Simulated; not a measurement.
Results of a calculation; reference values are marked as such.
Task: Coherent X-ray form factor from a spherical all-electron density. Code: a radial shooting solver on a logarithmic mesh with Libxc functionals. Model: scalar-relativistic Kohn-Sham, r2SCAN, spin-polarised, spherical densities, finite nucleus; meta-GGA in the generalised Kohn-Sham scheme; Fermi nuclear charge, rms radius of each element as measured or else 0.836 A^(1/3) + 0.57 fm.

| sin(theta)/lambda (1/angstrom) | f0 (electrons) |
|---|---|
| 0.05 | 88.145 |
| 0.1 | 85.736 |
| 0.15 | 82.179 |
| 0.2 | 77.987 |
| 0.25 | 73.626 |
| 0.3 | 69.423 |
| 0.4 | 62.031 |
| 0.5 | 55.961 |
| 0.6 | 50.810 |
| 0.8 | 42.361 |
| 1 | 35.878 |
| 1.25 | 29.663 |
| 1.5 | 24.727 |
| 2 | 17.898 |

The species is in the configuration that NIST lists as its ground one. Which atom or ion scatters so?

Result: The neptunium ion Np4+, [Rn] 5f3. Extrapolating in s^2 from the first two rows gives f0(0) = 88.9, near the electron count 89; among species with that count, the fall with angle is slower the higher Z, and the table is that of Z = 93; from so few rows the species is fixed only to a neighbour or two.

The calculation behind this took 0.38 s on one thread (processor not recorded).
